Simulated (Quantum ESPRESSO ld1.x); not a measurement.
Input (ld1.x (Quantum ESPRESSO 7.5)):

```
 &input
    atom='Cf',
    iswitch=1,
    rel=1,
    dft='REVPBE',
    config='[Rn] 5f7 7s0 6d0',
    verbosity='high',
    prefix='ld1',
    max_out_wfc=37,
    file_charge='ld1.rho',
 /
```

Command: `OMP_NUM_THREADS=1 ld1.x < ld1.in > ld1.out`

Standard output:

```
     Program LD1 v.7.5 starts

     --------------------------- All-electron run ----------------------------

     scalar relativistic calculation

     atomic number is 98.00
     dft =REVPBE   lsd =0 sic =0 latt =0  beta=0.20 tr2=1.0E-14
     Exchange-correlation= REVPBE
                           (   1   4   4   4   0   0   0)
     mesh =2149 r(mesh) =  99.38811 a.u. xmin = -8.00 dx = 0.00800
     1 Ry =  13.60569312 eV, c = 137.03599908

     n l     nl                  e(Ry)          e(Ha)          e(eV)
     1 0     1S 1( 2.00)   -9988.867204112   -4994.433602056-135905.4618255
     2 0     2S 1( 2.00)   -1918.242145085    -959.121072542 -26099.0139616
     2 1     2P 1( 6.00)   -1553.218018820    -776.609009410 -21132.6077172
     3 0     3S 1( 2.00)    -497.621522086    -248.810761043  -6770.4857209
     3 1     3P 1( 6.00)    -397.900523421    -198.950261710  -5413.7124151
     4 0     4S 1( 2.00)    -134.976486607     -67.488243304  -1836.4486556
     4 1     4P 1( 6.00)    -102.528415959     -51.264207980  -1394.9701639
     3 2     3D 1(10.00)    -320.443399935    -160.221699967  -4359.8545628
     5 0     5S 1( 2.00)     -34.511682799     -17.255841400   -469.5553653
     5 1     5P 1( 6.00)     -24.169399266     -12.084699633   -328.8414294
     4 2     4D 1(10.00)     -73.033654911     -36.516827456   -993.6734964
     6 0     6S 1( 2.00)      -8.559419974      -4.279709987   -116.4568415
     5 2     5D 1(10.00)     -14.130401958      -7.065200979   -192.2539127
     4 3     4F 1(14.00)     -42.835256295     -21.417628148   -582.8033520
     6 1     6P 1( 6.00)      -5.906069778      -2.953034889    -80.3561730
     5 3     5F 1( 7.00)      -4.868315167      -2.434157584    -66.2368022
     7 0     7S 1( 0.00)      -3.197435995      -1.598717997    -43.5033329
     6 2     6D 1( 0.00)      -3.467592889      -1.733796445    -47.1790047

     final scf error:  5.9E-15 reached in  40 iterations

     Etot =  -65882.300899 Ry,  -32941.150449 Ha, -896374.368263 eV

     Ekin =   80033.584794 Ry,   40016.792397 Ha, 1088912.394241 eV
     Encl = -168688.946505 Ry,  -84344.473253 Ha,-2295130.039393 eV
     Eh   =   23829.970617 Ry,   11914.985308 Ha,  324223.267340 eV
     Exc  =   -1056.909804 Ry,    -528.454902 Ha,  -14379.990451 eV

     normalization and overlap integrals

     s(1S/1S) =  1.000000  <r> =   0.0124  <r2> =    0.0002  r(max) =   0.0072
     s(1S/2S) = -0.063829
     s(1S/3S) = -0.027734
     s(1S/4S) = -0.014209
     s(1S/5S) = -0.007345
     s(1S/6S) = -0.003430
     s(1S/7S) = -0.001624
     s(2S/2S) =  1.000000  <r> =   0.0519  <r2> =    0.0032  r(max) =   0.0438
     s(2S/3S) = -0.018522
     s(2S/4S) = -0.009012
     s(2S/5S) = -0.004600
     s(2S/6S) = -0.002141
     s(2S/7S) = -0.001013
     s(2P/2P) =  1.000000  <r> =   0.0494  <r2> =    0.0030  r(max) =   0.0382
     s(2P/3P) = -0.013625
     s(2P/4P) = -0.006343
     s(2P/5P) = -0.003113
     s(2P/6P) = -0.001331
     s(3S/3S) =  1.000000  <r> =   0.1341  <r2> =    0.0206  r(max) =   0.1238
     s(3S/4S) = -0.006746
     s(3S/5S) = -0.003300
     s(3S/6S) = -0.001521
     s(3S/7S) = -0.000719
     s(3P/3P) =  1.000000  <r> =   0.1401  <r2> =    0.0228  r(max) =   0.1289
     s(3P/4P) = -0.005449
     s(3P/5P) = -0.002563
     s(3P/6P) = -0.001086
     s(4S/4S) =  1.000000  <r> =   0.2885  <r2> =    0.0939  r(max) =   0.2756
     s(4S/5S) = -0.002451
     s(4S/6S) = -0.001097
     s(4S/7S) = -0.000516
     s(4P/4P) =  1.000000  <r> =   0.3140  <r2> =    0.1119  r(max) =   0.2985
     s(4P/5P) = -0.001954
     s(4P/6P) = -0.000806
     s(3D/3D) =  1.000000  <r> =   0.1278  <r2> =    0.0191  r(max) =   0.1055
     s(3D/4D) = -0.004002
     s(3D/5D) = -0.001690
     s(3D/6D) = -0.000603
     s(5S/5S) =  1.000000  <r> =   0.5880  <r2> =    0.3863  r(max) =   0.5616
     s(5S/6S) = -0.000752
     s(5S/7S) = -0.000347
     s(5P/5P) =  1.000000  <r> =   0.6651  <r2> =    0.4961  r(max) =   0.6282
     s(5P/6P) = -0.000544
     s(4D/4D) =  1.000000  <r> =   0.3246  <r2> =    0.1211  r(max) =   0.3009
     s(4D/5D) = -0.001449
     s(4D/6D) = -0.000505
     s(6S/6S) =  1.000000  <r> =   1.2505  <r2> =    1.7400  r(max) =   1.1630
     s(6S/7S) = -0.000201
     s(5D/5D) =  1.000000  <r> =   0.7664  <r2> =    0.6657  r(max) =   0.7026
     s(5D/6D) = -0.000332
     s(4F/4F) =  1.000000  <r> =   0.3155  <r2> =    0.1158  r(max) =   0.2585
     s(4F/5F) = -0.000812
     s(6P/6P) =  1.000000  <r> =   1.5078  <r2> =    2.5346  r(max) =   1.3868
     s(5F/5F) =  1.000000  <r> =   1.0434  <r2> =    1.2827  r(max) =   0.8445
     s(7S/7S) =  1.000000  <r> =   2.6288  <r2> =    7.6330  r(max) =   2.5069
     s(6D/6D) =  1.000000  <r> =   2.0070  <r2> =    4.5173  r(max) =   1.7772

     ------------------------ End of All-electron run ------------------------
```

Run on one thread of a shared host, so times are rough (Intel(R) Xeon(R) Processor @ 2.60GHz): 0.91 s of CPU time, 0.96 s wall, 40 iterations on 2149 mesh points.
